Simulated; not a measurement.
The lawrencium ion Lr40+, 63 electrons, occupied as [Kr] 4d10 4f14 5s2 5p1. Method: Dirac Kohn-Sham, BLYP, spin-unpolarised, spherical densities, finite nucleus; open shells fill j = l - 1/2 first; Fermi nuclear charge, rms radius 5.95 fm (estimated from 0.836 A^(1/3) + 0.57 fm); computed with a radial shooting solver on a logarithmic mesh with Libxc functionals.

Unscreened Slater integrals over Kohn-Sham orbitals (hartree). Large and small components are both included. Empty in this configuration: 5p3/2.

integral           value
F0(5p1/2,5p1/2)   1.7915
F0(5p1/2,5s1/2)   1.8007
G1(5p1/2,5s1/2)   1.2334
F0(5p1/2,4f7/2)   2.1444
G4(5p1/2,4f7/2)  0.23625
F0(5p1/2,4f5/2)   2.1522
G2(5p1/2,4f5/2)  0.25018
F0(5p1/2,5p3/2)   1.6932
G2(5p1/2,5p3/2)  0.81809
F0(5s1/2,5s1/2)   1.8105
F0(5s1/2,4f7/2)   2.1599
G3(5s1/2,4f7/2)  0.25241
F0(5s1/2,4f5/2)   2.1677
G3(5s1/2,4f5/2)  0.24608
F0(5s1/2,5p3/2)   1.7008
G1(5s1/2,5p3/2)   1.0561
F0(4f7/2,4f7/2)   3.2193
F2(4f7/2,4f7/2)   1.7008
F4(4f7/2,4f7/2)   1.1086
F6(4f7/2,4f7/2)  0.81064
F0(4f7/2,4f5/2)   3.2463
F2(4f7/2,4f5/2)   1.7110
F4(4f7/2,4f5/2)   1.1143
G2(4f7/2,4f5/2)   1.6878
G4(4f7/2,4f5/2)   1.0999
G6(4f7/2,4f5/2)  0.80419
F0(4f7/2,5p3/2)   1.9763
F2(4f7/2,5p3/2)  0.65522
G2(4f7/2,5p3/2)  0.18717
G4(4f7/2,5p3/2)  0.18080
F0(4f5/2,4f5/2)   3.2741
F2(4f5/2,4f5/2)   1.7224
F4(4f5/2,4f5/2)   1.1209
F0(4f5/2,5p3/2)   1.9828
F2(4f5/2,5p3/2)  0.64756
G2(4f5/2,5p3/2)  0.18348
G4(4f5/2,5p3/2)  0.17719
F0(5p3/2,5p3/2)   1.6160
F2(5p3/2,5p3/2)  0.86081

Timing: the calculation behind this took 0.13 s on one thread (processor not recorded).
